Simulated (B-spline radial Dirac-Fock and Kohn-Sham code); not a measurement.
# Subshell cross sections of Sg⁴⁺, photon energy 909 eV

System: the Sg⁴⁺ ion, configuration [Rn] 5f14 6d2 (predicted ground configuration).

Level of theory: independent-particle photoionisation in a Dirac-Hartree-Slater potential with a Latter tail, all multipoles, thresholds from Dirac-Fock ΔSCF; a B-spline atomic structure program. The asymmetry parameter β is from the dipole term alone. Kinetic energies are from the vacuum level. Open shells are spread statistically over j, without multiplet splitting.

```tsv
subshell	electrons	binding (eV)	kinetic (eV)	σ (kb)	β
4f5/2	6	837.2	71.81	1270	0.98
4f7/2	8	811.9	97.11	2060	0.72
5s	2	651.4	257.6	22.4	0.20
5p1/2	2	553.5	355.5	15.4	0.01
5p3/2	4	411.4	497.6	90.6	0.30
5d3/2	4	267.4	641.6	82.2	0.03
5d5/2	6	246.4	662.6	138	0.66
5f5/2	6	79.75	829.3	167	0.71
5f7/2	8	76.13	832.9	218	0.77
6s	2	143.3	765.7	6.17	0.65
6p1/2	2	108.9	800.1	3.57	0.15
6p3/2	4	81.75	827.2	17.4	0.63
6d3/2	0.8	45.79	863.2	2.03	0.30
6d5/2	1.2	44.13	864.9	3.20	0.89
```

Branching ratios of the spin-orbit partners (statistical value in brackets): 4f 1.62 (1.33), 5p 5.87 (2.00), 5d 1.68 (1.50), 5f 1.30 (1.33), 6p 4.87 (2.00), 6d 1.58 (1.50).

Run: 5.6 s of CPU time on 1 thread of Intel(R) Xeon(R) 6975P-C (shared host), peak memory 0.49 GiB.

Values without a named source are computed, but for edge energies of neutral atoms, which are taken from tables.
